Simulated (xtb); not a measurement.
xtb input (GFN2-xTB):

```bash
xtb mol.xyz --gfn 2 --sp --chrg 1 --uhf 0
```
mol.xyz:
```
5

Cd    -0.25348114    -0.15121435    -0.20638745
C      1.29567546     0.77293611     1.05495482
H      1.75467220    -0.08341125     1.53686241
H      0.71897939     1.41798297     1.70885077
H      1.91939039     1.28610057     0.33115536
```

End of the output:

```
         :::::::::::::::::::::::::::::::::::::::::::::::::::::
         ::                     SUMMARY                     ::
         :::::::::::::::::::::::::::::::::::::::::::::::::::::
         :: total energy              -3.759550919942 Eh    ::
         :: gradient norm              0.022120497020 Eh/a0 ::
         :: HOMO-LUMO gap              3.875554932659 eV    ::
         ::.................................................::
         :: SCC energy                -3.815039541438 Eh    ::
         :: -> isotropic ES            0.151549496002 Eh    ::
         :: -> anisotropic ES         -0.015896038899 Eh    ::
         :: -> anisotropic XC          0.005244882715 Eh    ::
         :: -> dispersion             -0.001325377578 Eh    ::
         :: repulsion energy           0.055488621495 Eh    ::
         :: add. restraining           0.000000000000 Eh    ::
         :: total charge               1.000000000000 e     ::
         :::::::::::::::::::::::::::::::::::::::::::::::::::::

           -------------------------------------------------
          |                Property Printout                |
           -------------------------------------------------

    * Orbital Energies and Occupations

         #    Occupation            Energy/Eh            Energy/eV
      -------------------------------------------------------------
         1        2.0000           -0.8338402             -22.6899
         2        2.0000           -0.7195960             -19.5812
         3        2.0000           -0.7195960             -19.5812
         4        2.0000           -0.6887656             -18.7423 (HOMO)
         5                         -0.5463416             -14.8667 (LUMO)
         6                         -0.3081008              -8.3838
         7                         -0.3081008              -8.3838
         8                         -0.1970322              -5.3615
         9                          0.0300241               0.8170
        10                          0.0300241               0.8170
        11                          0.1660916               4.5196
      -------------------------------------------------------------
                  HL-Gap            0.1424240 Eh            3.8756 eV
             Fermi-level           -0.6175536 Eh          -16.8045 eV

     #   Z          covCN         q      C6AA      α(0)
     1  48 Cd       0.829     0.534   373.331    44.153
Note: The following floating-point exceptions are signalling: IEEE_DENORMAL
normal termination of xtb
     2   6 C        3.602    -0.121    23.454     7.003
     3   1 H        0.926     0.196     1.121     1.656
     4   1 H        0.926     0.196     1.121     1.656
     5   1 H        0.926     0.196     1.121     1.656

 Mol. C6AA /au·bohr⁶  :        729.350863
 Mol. C8AA /au·bohr⁸  :      49304.421816
 Mol. α(0) /au        :         56.123158

Wiberg/Mayer (AO) data.
largest (>0.10) Wiberg bond orders for each atom

 ---------------------------------------------------------------------------
     #   Z sym  total        # sym  WBO       # sym  WBO       # sym  WBO
 ---------------------------------------------------------------------------
     1  48 Cd   1.348 --     2 C    1.179
     2   6 C    3.891 --     1 Cd   1.179     4 H    0.904     5 H    0.904
                             3 H    0.904
     3   1 H    0.962 --     2 C    0.904
     4   1 H    0.962 --     2 C    0.904
     5   1 H    0.962 --     2 C    0.904
 ---------------------------------------------------------------------------

Topologies differ in total number of bonds
Writing topology from bond orders to xtbtopo.mol

molecular dipole:
                 x           y           z       tot (Debye)
 q only:        1.072       0.639       0.872
   full:        0.441       0.263       0.359       1.594
molecular quadrupole (traceless):
                xx          xy          yy          xz          yz          zz
 q only:        1.624       2.962      -1.574       4.042       2.411      -0.050
  q+dip:        1.744       3.181      -1.690       4.341       2.590      -0.053
   full:        1.158       2.112      -1.123       2.883       1.720      -0.035

           -------------------------------------------------
          | TOTAL ENERGY               -3.759550919942 Eh   |
          | GRADIENT NORM               0.022120497020 Eh/α |
          | HOMO-LUMO GAP               3.875554932659 eV   |
           -------------------------------------------------

------------------------------------------------------------------------
------------------------------------------------------------------------
 total:
 SCF:
```
